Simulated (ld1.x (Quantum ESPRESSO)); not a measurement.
## Transferability test, TM potential for Os (Z = 76)

```json
{
 "Element": "Os",
 "Generator": "ld1.x (Quantum ESPRESSO) 7.5",
 "Type": "norm-conserving Troullier–Martins (Kleinman–Bylander form)",
 "Functional": "PBE",
 "Relativity": "scalar-relativistic",
 "Frozen core": "[Kr] 4d10 4f14",
 "Valence charge": "16",
 "Reference configuration": "5s2 5p6 5d6 6s1 6p0 (charge +1)",
 "Partial waves": "5s (bound): rc 1.05 bohr; 5p (bound): rc 1.80 bohr; 5d (bound): rc 1.60 bohr",
 "Local potential": "all-electron potential smoothed inside 1.20 bohr (lloc = -1)",
 "Core correction": "Bessel-smoothed model core inside 0.90 bohr"
}
```

Occupied shells without a wave of their own: 6s. They enter only through the test configuration that unscreens the potential, and ld1.x also counts them in the model core charge.

Energies are relative to the spin-unpolarised reference configuration 5s2 5p6 5d6 6s1 6p0; without spin polarisation the order of configurations can differ from experiment. Not all tests gave a result: 1 of 7 tests not solved or not reliable. Left out of the table: 5s2 5p5 5d6 6s2 6p0 (solver errors, printed error -20.5 eV).

ld1.x takes every shell without a wave as core, so the model core holds the 6s electrons as well and exchange and correlation see them twice. This cancels in the reference configuration, but the file is broken for other ones, and its errors say nothing about a proper core correction.

```csv
valence configuration,charge,ΔE all-electron (eV),error AE − PS (meV)
5s2 5p6 5d6 6s2 6p0,0,-9.577,+1210
5s2 5p6 5d6 6s0 6p0,+2,16.915,-2568
5s2 5p6 5d5 6s0 6p0,+3,45.761,-3651
5s2 5p6 5d6 6s0 6p2,0,0.877,-1740
5s2 5p6 5d6 6s0 6p1,+1,6.145,-1962
5s2 5p6 5d7 6s1 6p0,0,-9.260,-34
```

Levels in the configuration 5s2 5p6 5d6 6s2 6p0:

| level | all-electron (eV) | pseudo (eV) |
| --- | --- | --- |
| 5s | -91.551 | -90.804 |
| 5p | -50.839 | -50.148 |
| 5d | -6.255 | -5.767 |
| 6s | -6.147 | -6.965 |

These tests converged, but a pseudo level misses the all-electron one widely, so the file describes the atom poorly there or has found another state: 5s2 5p6 5d6 6s0 6p0: empty 6s by 4.1 eV; 5s2 5p6 5d5 6s0 6p0: empty 6s by 6.2 eV; 5s2 5p6 5d6 6s0 6p2: empty 6s by 2.5 eV; 5s2 5p6 5d6 6s0 6p1: empty 6s by 3.2 eV; 5s2 5p6 5d7 6s1 6p0: 6s by 1.1 eV.

The potential misses its own reference levels by up to 1.7 eV, so it is not fit for use.

Run time: the run behind this needed 2.6 s of wall time on one thread (processor not recorded).
